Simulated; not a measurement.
# Si14H20 nanodot (charge 0, multiplicity 1)

All values below come from PBE0-D3(BJ)/def2-SVP // PBE-D3(BJ)/def2-SVP.

| Quantity | Result |
|---|---|
| HOMO | -7.34 eV |
| dipole moment | 0.00 D |
| LUMO | -1.25 eV |
| HOMO–LUMO gap | 6.09 eV |
| vertical ionisation energy (Delta-SCF) | 8.49 eV |
| total energy | -4062.1923 Ha |
| cost | roughly 40 core-minutes |

Bond lengths (Å): Si1–Si2 2.355, Si1–Si3 2.355, Si1–Si7 2.356, Si1–H15 1.511, Si2–Si4 2.355, Si2–Si11 2.356, Si2–H16 1.511, Si3–Si5 2.355, Si3–Si12 2.356, Si3–H17 1.511, Si4–Si6 2.355, Si4–Si9 2.356, Si4–H18 1.511, Si5–Si6 2.355, Si5–Si10 2.356, Si5–H19 1.511, Si6–Si14 2.356, Si6–H20 1.511, Si7–Si8 2.356, Si7–H21 1.509, Si7–H22 1.509, Si8–Si9 2.356, Si8–Si10 2.356, Si8–H23 1.511, Si9–H24 1.509, Si9–H25 1.509, Si10–H26 1.509, Si10–H27 1.509, Si11–Si13 2.356, Si11–H28 1.509, Si11–H29 1.509, Si12–Si13 2.356, Si12–H30 1.509, Si12–H31 1.509, Si13–Si14 2.356, Si13–H32 1.511, Si14–H33 1.509, Si14–H34 1.509. Angles (°): Si2–Si1–Si3 109.3, Si2–Si1–Si7 109.7, Si2–Si1–H15 109.0, Si3–Si1–Si7 109.7, Si3–Si1–H15 109.0, Si7–Si1–H15 110.1, Si1–Si2–Si4 109.3, Si1–Si2–Si11 109.7, Si1–Si2–H16 109.0, Si4–Si2–Si11 109.7, Si4–Si2–H16 109.0, Si11–Si2–H16 110.1, Si1–Si3–Si5 109.3, Si1–Si3–Si12 109.7, Si1–Si3–H17 109.0, Si5–Si3–Si12 109.7, Si5–Si3–H17 109.0, Si12–Si3–H17 110.1, Si2–Si4–Si6 109.3, Si2–Si4–Si9 109.7, Si2–Si4–H18 109.0, Si6–Si4–Si9 109.7, Si6–Si4–H18 109.0, Si9–Si4–H18 110.1, Si3–Si5–Si6 109.3, Si3–Si5–Si10 109.7, Si3–Si5–H19 109.0, Si6–Si5–Si10 109.7, Si6–Si5–H19 109.0, Si10–Si5–H19 110.1, Si4–Si6–Si5 109.3, Si4–Si6–Si14 109.7, Si4–Si6–H20 109.0, Si5–Si6–Si14 109.7, Si5–Si6–H20 109.0, Si14–Si6–H20 110.1, Si1–Si7–Si8 109.4, Si1–Si7–H21 109.8, Si1–Si7–H22 109.8, Si8–Si7–H21 109.7, Si8–Si7–H22 109.7, H21–Si7–H22 108.3, Si7–Si8–Si9 109.5, Si7–Si8–Si10 109.5, Si7–Si8–H23 109.5, Si9–Si8–Si10 109.5, Si9–Si8–H23 109.5, Si10–Si8–H23 109.5, Si4–Si9–Si8 109.4, Si4–Si9–H24 109.8, Si4–Si9–H25 109.8, Si8–Si9–H24 109.7, Si8–Si9–H25 109.7, H24–Si9–H25 108.3, Si5–Si10–Si8 109.4, Si5–Si10–H26 109.8, Si5–Si10–H27 109.8, Si8–Si10–H26 109.7, Si8–Si10–H27 109.7, H26–Si10–H27 108.3, Si2–Si11–Si13 109.4, Si2–Si11–H28 109.8, Si2–Si11–H29 109.8, Si13–Si11–H28 109.7, Si13–Si11–H29 109.7, H28–Si11–H29 108.3, Si3–Si12–Si13 109.4, Si3–Si12–H30 109.8, Si3–Si12–H31 109.8, Si13–Si12–H30 109.7, Si13–Si12–H31 109.7, H30–Si12–H31 108.3, Si11–Si13–Si12 109.5, Si11–Si13–Si14 109.5, Si11–Si13–H32 109.5, Si12–Si13–Si14 109.5, Si12–Si13–H32 109.5, Si14–Si13–H32 109.5, Si6–Si14–Si13 109.4, Si6–Si14–H33 109.8, Si6–Si14–H34 109.8, Si13–Si14–H33 109.7, Si13–Si14–H34 109.7, H33–Si14–H34 108.3.
